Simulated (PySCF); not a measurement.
Constitutional and geometric isomers with formula CH8Si3. Gas-phase values, no solvent. One relaxed conformer stands for each flexible species; it need not be the lowest. Strings in code marks are SMILES.

Level of theory: ωB97X-D3(BJ)/def2-TZVP // PBE0-D3(BJ)/def2-TZVP (PySCF). Excitations are Tamm–Dancoff values on a coarser integration grid. The basis has no diffuse functions, so Rydberg states are missing or too high.

A: `[SiH2]=[SiH]C[SiH3]` (Si–Si–C–Si torsion 71°)
B: `C[SiH2][SiH]=[SiH2]` (C–Si–Si–Si torsion 105°)
C: `C/[SiH]=[SiH]/[SiH3]`
D: `C([SiH2][SiH3])=[SiH2]` (Si–C–Si–Si torsion 0°)
E: `C1[SiH2][SiH2][SiH2]1`
F: `C1[SiH2][Si@@H]1[SiH3]`

**Question.** Which member has the highest T1 excitation (TDA)?

**Answer.** E (4.63 eV); next is F (4.44 eV).
